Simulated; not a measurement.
Values are calculated unless marked as measured or tabulated.
Pa4+, 87 electrons, occupied as [Rn] 5f1 (the NIST ground configuration). Level of theory: scalar-relativistic Kohn-Sham, PBE, spin-polarised, spherical densities, finite nucleus; open shells are filled with parallel spins first (spin-orbit coupling, left out, can overturn this in heavy ions); Fermi nuclear charge, rms radius 5.6995 fm (a radial shooting solver on a logarithmic mesh with Libxc functionals).

Normalised radial functions P(r) = r R(r), r in bohr:

```
   r/bohr * 5f down (the largest magnitude, 0.902, reaches the edge; | marks zero)
0.0005527                             *
0.0006383                             *
0.0007431                             *
0.0008582                             *
0.0009912                             *
 0.001145                             *
 0.001333                             *
 0.001539                             *
 0.001777                             *
 0.002069                             *
  0.00239                             *
  0.00276                             *
 0.003187                             *
  0.00371                             *
 0.004285                             *
 0.004949                             *
 0.005761                             *
 0.006653                             *
 0.007684                             *
 0.008874                             *
  0.01033                             *
  0.01193                             *
  0.01378                             *
  0.01604                             *
  0.01853                             *
  0.02139                             *
  0.02471                             *
  0.02876                             *
  0.03322                             *
  0.03836                             *
  0.04466                             |*
  0.05158                             |*
  0.05957                             |*
  0.06879                             | *
  0.08009                             |  *
  0.09249                             |   *
   0.1068                             |    *
   0.1244                             |      *
   0.1436                             |        *
   0.1659                             |          *
   0.1915                             |           *
    0.223                             |            *
   0.2575                             |            *
   0.2974                             |           *
   0.3462                             |        *
   0.3999                             |   *
   0.4618                            *|
   0.5333                      *      |
   0.6209               *             |
    0.717         *                   |
   0.8281     *                       |
    0.964   *                         |
    1.113  *                          |
    1.286   *                         |
    1.485      *                      |
    1.729         *                   |
    1.996             *               |
    2.306                 *           |
    2.684                     *       |
      3.1                        *    |
     3.58                          *  |
    4.135                           * |
    4.813                            *|
    5.559                             *
```

5f down (empty): eigenvalue -37.662 eV, 1 radial node at r = 0.448 bohr, <r> = 1.39 bohr, 90 % of the charge inside 2.18 bohr.

Timing: the run behind this took 0.34 s (wall time) on one thread (processor not recorded).
